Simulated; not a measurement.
The numbers below are computed, except where a source is named.
The americium ion Am47+, 48 electrons, occupied as [Kr] 4d10 4f2.

Level of theory: Dirac Kohn-Sham, BLYP, spin-unpolarised, spherical densities, finite nucleus; open shells fill j = l - 1/2 first; Fermi nuclear charge, rms radius 5.9048 fm (a radial shooting solver on a logarithmic mesh with Libxc functionals).

Energy parts (eV):
part                       energy
total                  -790723.65
kinetic                 993203.06
electron-nucleus      -1951669.13
Hartree                 179177.63
exchange-correlation    -11435.20

Orbitals (lengths in bohr, moments of r in powers of bohr; r(90%) holds 90 % of the orbital's charge):
| orbital | occ. | eigenvalue (eV) | r(90%) | <r^2> | small-component weight |
|---|---|---|---|---|---|
| 1s1/2 | 2 | -127246.3 | 0.0242 | 0.0002391 | 1.37e-01 |
| 2s1/2 | 2 | -25806.36 | 0.0853 | 0.003502 | 3.26e-02 |
| 2p1/2 | 2 | -25016.93 | 0.0737 | 0.002391 | 3.28e-02 |
| 2p3/2 | 4 | -20521.30 | 0.0878 | 0.003551 | 2.73e-02 |
| 3s1/2 | 2 | -8157.426 | 0.206 | 0.02241 | 1.14e-02 |
| 3p1/2 | 2 | -7796.033 | 0.198 | 0.02003 | 1.13e-02 |
| 3p3/2 | 4 | -6737.036 | 0.223 | 0.02586 | 9.77e-03 |
| 3d3/2 | 4 | -6166.852 | 0.199 | 0.01930 | 9.61e-03 |
| 3d5/2 | 6 | -5955.437 | 0.206 | 0.02082 | 9.23e-03 |
| 4s1/2 | 2 | -3495.621 | 0.411 | 0.09392 | 4.70e-03 |
| 4p1/2 | 2 | -3331.598 | 0.409 | 0.09186 | 4.62e-03 |
| 4p3/2 | 4 | -3006.038 | 0.449 | 0.1117 | 4.08e-03 |
| 4d3/2 | 4 | -2749.492 | 0.443 | 0.1051 | 3.90e-03 |
| 4d5/2 | 6 | -2685.651 | 0.453 | 0.1105 | 3.77e-03 |
| 4f5/2 | 2 | -2373.636 | 0.422 | 0.09092 | 3.47e-03 |
| 4f7/2 | 0 | -2354.204 | 0.426 | 0.09308 | 3.42e-03 |
| 5s1/2 | 0 | -1914.587 | 0.715 | 0.2948 | 2.31e-03 |
| 5p1/2 | 0 | -1837.265 | 0.723 | 0.2990 | 2.25e-03 |
| 5p3/2 | 0 | -1708.498 | 0.778 | 0.3485 | 2.05e-03 |

The highest occupied level is 4f5/2 at -2373.6 eV. The density falls to 0.001 e/bohr^3 at r = 0.89 bohr. Summed over all electrons, <r^2> = 2.501 bohr^2, which gives a Langevin (diamagnetic) susceptibility term of -1.98 x 10^-6 cm^3/mol. The electron density at the nucleus is 7.874e+06 e/bohr^3. For comparison, the ionisation energy in NIST's Atomic Spectra Database is 2410 eV (theoretical). In exact Kohn-Sham theory the highest level is minus the ionisation energy; the functional's error, spin-orbit coupling or QED terms that a run lacks, the filling of open shells and the uncertainty of a tabulated value can all part the two.

Beside tabulated values, note that spin-unpolarised runs miss the spin-polarisation part of the exchange energy of open shells.

Time and hardware: the run behind this took 0.13 s (wall time) on one thread (processor not recorded).
